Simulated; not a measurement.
Reactions of BH$_{5}$N$_{2}$S (`NB(N)S`).

Gas-phase electronic energies from the program, PBE0-D4/def2-TZVP geometries. CCSD(T)/CBS is the MP2 limit (def2-TZVPP, def2-QZVPP) plus CCSD(T) − MP2 in def2-TZVPP, frozen cores. This one scheme is used for every species, atoms too. DFT in def2-TZVPP. Open shells (•) are unrestricted, without spin–orbit coupling. Spin–orbit coupling would lower the free atoms: a little for B, S. Elements past krypton have def2 core potentials. For Br, Ge, In outer-core shells are correlated without core-valence functions, so the limit isn't a true one: a few kJ/mol of doubt a bond, and 10 to 20 or more in all where bonds break to atoms. Scalar relativity is left out up to krypton. One conformer a species, not always the lowest.

```json
{"reaction": "`NB(N)S` + `[F][Ge][SH]` → `NB(S)S` + `[NH2][Ge][F]`", "CCSD(T)/CBS(def2) (kJ/mol)": "43"}
{"reaction": "`NB(N)S` + `[F][Al]([Cl])[Br]` → `NB(S)Br` + `[NH2][Al]([F])[Cl]`", "CCSD(T)/CBS(def2) (kJ/mol)": "60"}
{"reaction": "`NB(N)S` + HBr → `NB(S)Br` + NH₃", "CCSD(T)/CBS(def2) (kJ/mol)": "?"}
{"reaction": "`NB(N)S` + `[CH3][In]([OH])[OH]` → `CB(N)N` + `[OH][In]([OH])[SH]`", "CCSD(T)/CBS(def2) (kJ/mol)": "-43"}
{"reaction": "`NB(N)S` → B• + 5 H• + 2 N• + S•", "CCSD(T)/CBS(def2) (kJ/mol)": "3292"}
{"reaction": "`NB(N)S` + `[SiH3][SiH2]CS` → `NB(S)[SiH2][SiH3]` + `NCS`", "CCSD(T)/CBS(def2) (kJ/mol)": "?"}
{"reaction": "`NB(N)S` → `N[B]N`• + `[SH]`•", "CCSD(T)/CBS(def2) (kJ/mol)": "448"}
{"reaction": "`NB(N)S` + H–F → `NB(F)S` + NH₃", "CCSD(T)/CBS(def2) (kJ/mol)": "-47"}
{"reaction": "`NB(N)S` + `[SiH3][O][Zn][Cl]` → `NB(S)Cl` + `[NH2][Zn][O][SiH3]`", "CCSD(T)/CBS(def2) (kJ/mol)": "113"}
{"reaction": "`NB(N)S` + `O[SiH](F)[SiH2][SiH3]` → `NB(S)[SiH2][SiH3]` + `N[SiH](O)F`", "CCSD(T)/CBS(def2) (kJ/mol)": "?"}
```

Q: Fill in the missing values. (Estimate.)

A: Computed: `NB(N)S` + HBr → `NB(S)Br` + NH₃: -1.1 kJ/mol; `NB(N)S` + `[SiH3][SiH2]CS` → `NB(S)[SiH2][SiH3]` + `NCS`: +155.3 kJ/mol; `NB(N)S` + `O[SiH](F)[SiH2][SiH3]` → `NB(S)[SiH2][SiH3]` + `N[SiH](O)F`: +0.9 kJ/mol.

Largest T1 diagnostic: 0.016, for `[OH][In]([OH])[SH]`.

Wall-clock times of runs on species here (2 to 13 atoms): PBE0-D4/def2-TZVPP single point (24 runs), 0.15 to 4.2 s each on 2 to 4 threads; MP2/def2-QZVPP single point (11 runs), 8.5 to 25 s each on 2 to 4 threads; CCSD(T)/def2-TZVPP single point (22 runs), 0.25 s to 3.4 min each on 2 to 4 threads, plus one NVIDIA H100 GPU for 6 of the runs; PBE0-D4/def2-TZVP vibrational analysis (20 runs), 1.2 s to 2.5 min each on 2 to 4 threads. They ran on various AMD EPYC, Arm Neoverse and Intel Xeon processors (where recorded). Some hosts and some GPUs were shared with other jobs. The program was a development build.
